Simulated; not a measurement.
Reactions of CH₃BBrCl (`CB(Cl)Br`).

Program: an electronic-structure code. Geometries: PBE0-D4/def2-TZVP. ΔE: electronic, gas phase. CCSD(T)/CBS adds triple-zeta CCSD(T) − MP2 to the extrapolated MP2 energy (def2 sets, frozen cores). This one scheme is used for every species. Functionals use def2-TZVPP. Elements past krypton have def2 core potentials. For Br, Ge, In, Sn outer-core shells are correlated without core-valence functions, which leaves a few kJ/mol of doubt a bond. Scalar relativity is left out up to krypton. Each species was taken in one conformer, which may not be the lowest. Close contacts that the SMILES don't draw, and that count in the energies: O···B 1.68 Å in `BCO`.

| reaction | CCSD(T)/CBS(def2) (kJ/mol) |
| --- | --- |
| `CB(Cl)Br` + `CCCC(=O)N(C)C` → `CCB(Cl)Br` + `CCC(=O)N(C)C` | 10 |
| `CB(Cl)Br` + `CS[SiH2][GeH3]` → `CSB(C)Br` + `Cl[SiH2][GeH3]` | -40 |
| `CB(Cl)Br` + `N[Si](O)(F)F` → `CO[Si](N)(F)F` + `ClBBr` | 111 |
| `CB(Cl)Br` + CH₄ → `CB(C)Cl` + HBr | 77 |
| `CB(Cl)Br` + `BCO` → `ClBBr` + `CBCO` | 4 |
| `CB(Cl)Br` + H₂ → `CBCl` + HBr | ? |
| `CB(Cl)Br` + `[BH2][Al]([CH3])[NH2]` → `BB(C)Cl` + `[CH3][Al]([NH2])[Br]` | ? |
| `CB(Cl)Br` + `C[S][Ge][SH]` → `C[S][Ge][S]C` + `ClBBr` | 62 |
| `CB(Cl)Br` + `C[O][SnH]([Cl])[O]C` → `COB(C)Br` + `C[O][SnH]([Cl])[Cl]` | -125 |
| `CB(Cl)Br` + `[Br][InH2]` → `C[B](Cl)[InH2]` + Br₂ | ? |

(1) Fill in the missing values. (An estimate is asked.)

Largest T1 diagnostic: 0.014, for `C[S][Ge][SH]`.

Results:

(1) Computed: `CB(Cl)Br` + H₂ → `CBCl` + HBr: +61.6 kJ/mol; `CB(Cl)Br` + `[BH2][Al]([CH3])[NH2]` → `BB(C)Cl` + `[CH3][Al]([NH2])[Br]`: -115.2 kJ/mol; `CB(Cl)Br` + `[Br][InH2]` → `C[B](Cl)[InH2]` + Br₂: +337.3 kJ/mol.

Wall times of runs on species here (2 to 21 atoms): PBE0-D4/def2-TZVPP single point (28 runs), 0.05 to 6.5 s each on 2 to 4 threads, plus one NVIDIA H100 GPU for 4 of the runs; PBE0-D4/def2-TZVP vibrational analysis (23 runs), 0.15 s to 5.1 min each on 2 to 4 threads, plus one NVIDIA H100 GPU for 2 of the runs. They ran on various AMD EPYC, Arm Neoverse and Intel Xeon processors (where recorded). Some hosts and some GPUs were shared with other jobs. The program was a development build.
